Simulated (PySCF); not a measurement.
Caution: the highest occupied level lies above zero, a sign of self-interaction error and of too few diffuse functions.

## H3BFSi, SMILES `F[B-][SiH3]` (charge -1, multiplicity 3)

The numbers are results of B3LYP-D3(BJ)/def2-TZVPD (PySCF), not measurements.

The highest occupied spin orbital comes out as 1.40 eV. The total energy comes out as -11321.55 eV and the cost comes out as roughly 70 core-seconds.

Bonds (Å): F1–B2 1.382, B2–Si3 1.953, Si3–H4 1.528, Si3–H5 1.498, Si3–H6 1.528. Angles (°): F1–B2–Si3 130.5, B2–Si3–H4 120.0, B2–Si3–H5 109.2, B2–Si3–H6 120.0, H4–Si3–H5 103.2, H4–Si3–H6 98.9, H5–Si3–H6 103.2.
Charge -1, spin multiplicity 3.
